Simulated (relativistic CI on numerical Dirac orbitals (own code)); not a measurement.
Ions with 74 electrons, Cm²²⁺ to Lr²⁹⁺

Method of calculation: Dirac-Coulomb-Breit CI, separate exchange-only KLI orbitals for each configuration, model QED (radiative potential, 1s self-energy scaled to tabulated hydrogen-like ionisation energies), unscaled Slater integrals (own radial code, finite nucleus).

Configurations in the expansion (outside the closed core [Kr] 4d10 4f14 5p6): 5s²5d⁶, 5s²5d⁵6s, 5s²5d⁵5f, 5s5d⁷, 5d⁸, 5s²5d⁴6s², 5s²5d³5f6s². Double excitations out of closed p, d and f shells are left out; levels of such configurations are missing from the list, as are those of other unlisted configurations, and high levels can miss mixing partners.

Energies above each ion's lowest level, in cm⁻¹. Levels are followed by their leading LS label, which can pass from one level to another where the coupling changes.

```
  Ion  5s²5d⁶ ³F4  5s²5d⁶ ³P2  5s²5d⁶ ³P0  5s²5d⁶ ⁵D3  5s²5d⁶ ⁵D4
Cm²²⁺         0.0     14406.6     48084.6     90611.2     96186.9
Bk²³⁺         0.0     14783.4     49856.7     98974.8    104331.6
Cf²⁴⁺           ?           ?           ?           ?           ?
Es²⁵⁺         0.0     15543.8     53324.9    117131.6    122086.3
Fm²⁶⁺         0.0     15926.9     55024.7    126954.4    131724.1
Md²⁷⁺         0.0     16311.6     56704.0    137293.3    141887.8
No²⁸⁺         0.0     16697.9     58364.1    148164.3    152592.4
Lr²⁹⁺         0.0     17085.4     60006.6    159584.2    163854.1
```

Problem. Fill in the row of Cf²⁴⁺.

Solution. 5s²5d⁶ ³F4 0.0, 5s²5d⁶ ³P2 15162.6, 5s²5d⁶ ³P0 51602.8, 5s²5d⁶ ⁵D3 107810.2, 5s²5d⁶ ⁵D4 112960.3 (cm⁻¹).

The lowest level keeps the configuration 5s²5d⁶ and J = 4 throughout.

Between Z = 100 and 103 the energy of 5s²5d⁶ ³P2 follows a local power law Z^2.4. For orientation: electrostatic splittings inside a shell grow about linearly with the screened charge, excitations that change n as its square, and fine structure as its fourth power; written in Z itself the exponents are larger, since the screened charge grows faster in proportion.

Time and hardware: 8 timed runs behind this took 1.1 to 1.2 s of wall time each (median 1.1 s), on one thread of AMD EPYC 7R43 (Zen 3). The hosts were shared with other jobs, which can slow a run.
